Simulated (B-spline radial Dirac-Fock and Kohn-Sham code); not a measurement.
## Auger decay of the 2s hole in Pu

System: atomic plutonium, configuration [Rn] 5f6 7s2.

Model: independent-particle rates on relativistic LDA orbitals of the hole state (multipoles up to L = 3, Coulomb Auger matrix elements, transition energies from Dirac-Fock). Program: a B-spline atomic structure program. Kinetic energies are configuration averages from the vacuum level; the two-hole energies are estimated from single-hole states.

| transition | kinetic energy (eV) | width (meV) | share (%) |
| --- | --- | --- | --- |
| L1-L3M3 | 364.9 | 445 | 3.2 |
| L1-L2N6 | 365.4 | 201 | 1.5 |
| L1-L2N7 | 378.5 | 269 | 1.9 |
| L1-L2O1 | 462.9 | 85.5 | 0.6 |
| L1-L3M4 | 942.6 | 3420 | 24.8 |
| L1-L3M5 | 1149.4 | 4160 | 30.1 |
| L1-L3N1 | 3435.6 | 252 | 1.8 |
| L1-L3N2 | 3607.6 | 101 | 0.7 |
| L1-L3N3 | 3877.1 | 120 | 0.9 |
| L1-L3N4 | 4152.4 | 530 | 3.8 |
| L1-L3N5 | 4203.4 | 623 | 4.5 |
| L1-L3N6 | 4575.2 | 346 | 2.5 |
| L1-L3N7 | 4588.4 | 414 | 3.0 |
| L1-L3O4 | 4917.8 | 102 | 0.7 |
| L1-L3O5 | 4928.0 | 117 | 0.8 |
| L1-M1M1 | 11134.8 | 82.6 | 0.6 |
| L1-M1M2 | 11532.3 | 174 | 1.3 |
| L1-M1M3 | 12523.7 | 247 | 1.8 |
| L1-M1M4 | 13105.0 | 181 | 1.3 |
| L1-M1M5 | 13302.0 | 214 | 1.5 |
| L1-M2M5 | 13678.1 | 89.7 | 0.6 |
| L1-M4M5 | 15257.9 | 289 | 2.1 |
| L1-M5M5 | 15456.7 | 74.1 | 0.5 |
| L1-M1N3 | 15998.0 | 64.3 | 0.5 |

Coster-Kronig rates are the weakest part of this model and often come out 1.5 to 2.5 times too large. The listed channels hold 91 % of the non-radiative rate. Summed by principal shells, of 13.8 eV in all: LLM 58.1 %, LLN 20.7 %, LMM 10.2 %, LMN 4.5 %, LLO 4.4 %, LMO 0.9 %.

Values without a named source are computed, but for edge energies of neutral atoms, which are taken from tables.
